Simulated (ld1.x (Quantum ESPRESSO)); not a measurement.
# Configuration tests for berkelium (RRKJ)

Bk (Z = 97), norm-conserving RRKJ (Kleinman–Bylander form), made with ld1.x (Quantum ESPRESSO) 7.5 (PBE, scalar-relativistic). Core [Xe] 4f14 5d10, reference 5f9 6s2 6p6 6d0 7s0.5 7p0 (charge +1.5). Waves: 6p (bound): rc 2.25 bohr; 6d (bound, empty): rc 2.65 bohr; 5f (bound): rc 1.05 bohr; 6s (bound): rc 1.75 bohr. Local part: the s channel. Core correction: a·sin(br)/r model core, default radius (core density twice the valence density).

Occupied shells without a wave of their own: 7s. They enter only through the test configuration that unscreens the potential, and ld1.x also counts them in the model core charge.

Energies are relative to the spin-unpolarised reference configuration 5f9 6s2 6p6 6d0 7s0.5 7p0; without spin polarisation the order of configurations can differ from experiment.

ld1.x takes every shell without a wave as core, so the model core holds the 7s electrons as well and exchange and correlation see them twice. This cancels in the reference configuration, but the file is broken for other ones, and its errors say nothing about a proper core correction.

```tsv
valence configuration	charge	ΔE all-electron (eV)	error AE − PS (meV)
5f9 6s2 6p6 6d0 7s2 7p0	0	-11.866	+337
5f9 6s2 6p6 6d0 7s1 7p0	+1	-5.342	+179
5f9 6s2 6p6 6d0 7s0 7p0	+2	6.838	-251
5f8 6s2 6p6 6d0 7s2 7p0	+1	-2.536	+820
5f10 6s2 6p6 6d0 7s0 7p0	+1	-4.588	-157
5f9 6s2 6p6 6d1 7s1 7p0	0	-8.822	+63
5f9 6s2 6p5 6d0 7s2 7p0	+1	16.694	+614
```

Levels in the configuration 5f9 6s2 6p5 6d0 7s2 7p0:

| level | all-electron (eV) | pseudo (eV) |
| --- | --- | --- |
| 5f | -14.002 | -13.532 |
| 6s | -64.995 | -64.579 |
| 6p | -33.747 | -33.407 |
| 7s | -10.631 | -10.860 |

The potential misses its own reference levels by up to 0.4 eV.

The calculation behind this took 4.4 s on one thread (processor not recorded).
